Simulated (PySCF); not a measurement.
The aim was a calculation of C2H5NO, charge +1, doublet, geometry from GFN2-xTB (a state made from the parent by changing its charge; the spin is typed, not shown lowest) with PBE0/6-31G, IEF-PCM(water) (PySCF).

The PySCF input:
```python
from pyscf import gto, scf, dft, solvent

mol = gto.Mole()
mol.atom = '''
    C    -1.194592   -0.316296   -0.610601
    C     0.118665    0.058956    0.137013
    N     1.255977   -0.073158   -0.483040
    O    -0.166682    0.436085    1.246436
    H    -1.120780   -1.379002   -0.852796
    H    -1.259697    0.347853   -1.475539
    H    -2.073074   -0.159509    0.020132
    H     2.121460    0.168506   -0.005977
    H     1.329269   -0.410381   -1.434502
'''
mol.basis = '6-31g'
mol.charge = 1
mol.spin = 1
mol.verbose = 4
mol.build()

mf = dft.UKS(mol)
mf.xc = 'pbe0'
mf = mf.PCM()
mf.with_solvent.method = 'IEFPCM-SMD'
mf.with_solvent.eps = 78.3553
mf.kernel()
```

It wrote (shortened):

```
DIIS = <class 'pyscf.scf.diis.CDIIS'>
diis_start_cycle = 1
diis_space = 8
diis_damp = 0
SCF conv_tol = 1e-09
SCF conv_tol_grad = None
SCF max_cycles = 50
direct_scf = True
direct_scf_tol = 1e-13
number electrons alpha = 16  beta = 15
XC library pyscf.dft.libxc version 7.1.2
    S. Lehtola, C. Steigemann, M. J. T. Oliveira, and M. A. L. Marques,  SoftwareX 7, 1–5 (2018)
XC functionals = pbe0
    C. Adamo and V. Barone,  J. Chem. Phys. 110, 6158 (1999)
    M. Ernzerhof and G. E. Scuseria,  J. Chem. Phys. 110, 5029 (1999)
radial grids:
    Treutler-Ahlrichs [JCP 102, 346 (1995); DOI:10.1063/1.469408] (M4) radial grids

becke partition: Becke, JCP 88, 2547 (1988); DOI:10.1063/1.454033
pruning grids: <function nwchem_prune>
grids dens level: 3
symmetrized grids: False
atomic radii adjust function: <function treutler_atomic_radii_adjust>
small_rho_cutoff = 0
******** <class 'pyscf.solvent.pcm.PCM'> (In testing) ********

WARN: PCM is an experimental feature. It is still in testing.
Features and APIs may be changed in the future.

lebedev_order = 29 (302 grids per sphere)
eps = 78.3553
frozen = False
Set gradient conv threshold to 3.16228e-05
tot grids = 105264
Traceback (most recent call last):
  File "input.py", line 26, in <module>
  File "<string>", line 2, in kernel
  File "site-packages/pyscf/scf/hf.py", line 2099, in scf
  File "site-packages/pyscf/scf/hf.py", line 132, in kernel
  File "site-packages/pyscf/solvent/_attach_solvent.py", line 88, in get_veff
  File "site-packages/pyscf/solvent/ddcosmo.py", line 764, in kernel
  File "site-packages/pyscf/solvent/pcm.py", line 470, in _get_vind
  File "site-packages/pyscf/solvent/pcm.py", line 445, in build
RuntimeError: Unknown implicit solvent model: IEFPCM-SMD
```

Q: Find the mistake and give the fix.

A: The model's name is misspelt. The program stops before any SCF cycle: `RuntimeError: Unknown implicit solvent model: IEFPCM-SMD`. Mend: 'IEF-PCM'.
```diff
 mf = mf.PCM()
-mf.with_solvent.method = 'IEFPCM-SMD'
+mf.with_solvent.method = 'IEF-PCM'
 mf.with_solvent.eps = 78.3553
```
The mended run converges to -208.66733 Eh.
